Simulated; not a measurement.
The gradient vanishes at this geometry of SiOCl2 (point group C2v).

```xyz
4

Si     0.2091     0.0000     0.0000
O      1.7296     0.0000     0.0000
Cl    -0.9693     1.6266     0.0000
Cl    -0.9693    -1.6266     0.0000
```
Charge 0, spin multiplicity 1.

Question: Minimum or saddle, according to frozen-core MP2/def2-TZVP, restricted?

Answer: Minimum. Vibrational wavenumbers (cm⁻¹): 204, 269, 294, 509, 651, 1248.
